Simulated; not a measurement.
The molybdenum ion Mo3+, 39 electrons, occupied as [Ar] 3d10 4s1.5 4p6 4d3 5d0.5 (fractional occupations, a model configuration). Method: Dirac Kohn-Sham, exchange-only B88, spin-unpolarised, spherical densities, finite nucleus; open shells fill j = l - 1/2 first; Fermi nuclear charge, rms radius 4.4091 fm; computed with a radial shooting solver on a logarithmic mesh with Libxc functionals.

Normalised radial functions P(r) = r R(r) (large component), r in bohr:

| r | 3d3/2 | 4p3/2 | 4d3/2 |
|---|---|---|---|
| 0.003895 | 0.0001 | 0.0050 | 0.0000 |
| 0.004534 | 0.0002 | 0.0066 | 0.0001 |
| 0.005236 | 0.0003 | 0.0086 | 0.0001 |
| 0.006096 | 0.0005 | 0.0115 | 0.0002 |
| 0.00704 | 0.0007 | 0.0149 | 0.0002 |
| 0.008196 | 0.0010 | 0.0197 | 0.0003 |
| 0.009465 | 0.0015 | 0.0255 | 0.0005 |
| 0.01102 | 0.0023 | 0.0333 | 0.0008 |
| 0.01273 | 0.0034 | 0.0427 | 0.0011 |
| 0.01481 | 0.0051 | 0.0551 | 0.0017 |
| 0.01711 | 0.0075 | 0.0698 | 0.0025 |
| 0.01992 | 0.0113 | 0.0888 | 0.0037 |
| 0.023 | 0.0165 | 0.1105 | 0.0054 |
| 0.02678 | 0.0245 | 0.1376 | 0.0080 |
| 0.03117 | 0.0360 | 0.1690 | 0.0118 |
| 0.036 | 0.0517 | 0.2022 | 0.0169 |
| 0.04191 | 0.0749 | 0.2398 | 0.0245 |
| 0.04841 | 0.1054 | 0.2759 | 0.0344 |
| 0.05635 | 0.1494 | 0.3111 | 0.0487 |
| 0.06508 | 0.2052 | 0.3374 | 0.0668 |
| 0.07576 | 0.2824 | 0.3519 | 0.0918 |
| 0.0875 | 0.3759 | 0.3465 | 0.1217 |
| 0.1019 | 0.4980 | 0.3134 | 0.1605 |
| 0.1176 | 0.6363 | 0.2508 | 0.2039 |
| 0.1369 | 0.8035 | 0.1488 | 0.2551 |
| 0.1582 | 0.9756 | 0.0206 | 0.3058 |
| 0.1841 | 1.1604 | -0.1382 | 0.3567 |
| 0.2126 | 1.3234 | -0.2939 | 0.3957 |
| 0.2475 | 1.4635 | -0.4382 | 0.4185 |
| 0.2859 | 1.5473 | -0.5280 | 0.4139 |
| 0.3328 | 1.5672 | -0.5447 | 0.3726 |
| 0.3844 | 1.5126 | -0.4687 | 0.2936 |
| 0.4475 | 1.3799 | -0.2881 | 0.1671 |
| 0.5168 | 1.1957 | -0.0373 | 0.0109 |
| 0.6016 | 0.9628 | 0.2759 | -0.1811 |
| 0.7004 | 0.7196 | 0.5880 | -0.3831 |
| 0.8088 | 0.5062 | 0.8333 | -0.5640 |
| 0.9416 | 0.3193 | 0.9963 | -0.7220 |
| 1.087 | 0.1874 | 1.0377 | -0.8219 |
| 1.266 | 0.0951 | 0.9659 | -0.8622 |
| 1.462 | 0.0441 | 0.8158 | -0.8377 |
| 1.702 | 0.0169 | 0.6146 | -0.7545 |
| 1.966 | 0.0058 | 0.4241 | -0.6368 |
| 2.288 | 0.0015 | 0.2551 | -0.4922 |
| 2.643 | 0.0004 | 0.1396 | -0.3556 |
| 3.077 | 0.0001 | 0.0639 | -0.2293 |
| 3.553 | 0.0000 | 0.0262 | -0.1365 |
| 4.137 | 0.0000 | 0.0085 | -0.0697 |
| 4.777 | 0.0000 | 0.0024 | -0.0321 |
| 5.561 | 0.0000 | 0.0005 | -0.0119 |
| 6.423 | 0.0000 | 0.0001 | -0.0038 |
| 7.477 | 0.0000 | 0.0000 | -0.0009 |
| 8.635 | 0.0000 | 0.0000 | -0.0002 |
| 10.05 | 0.0000 | 0.0000 | 0.0000 |
| 11.61 | 0.0000 | 0.0000 | 0.0000 |
| 13.52 | 0.0000 | 0.0000 | 0.0000 |

3d3/2: eigenvalue -260.37 eV, 0 radial nodes, <r> = 0.413 bohr, 90 % of the charge inside 0.661 bohr. 4p3/2: eigenvalue -72.479 eV, 2 radial nodes at r = 0.161, 0.527 bohr, <r> = 1.21 bohr, 90 % of the charge inside 1.78 bohr. 4d3/2: eigenvalue -35.709 eV, 1 radial node at r = 0.522 bohr, <r> = 1.56 bohr, 90 % of the charge inside 2.40 bohr.

Timing: the calculation behind this took 0.15 s of wall time on one thread (processor not recorded).
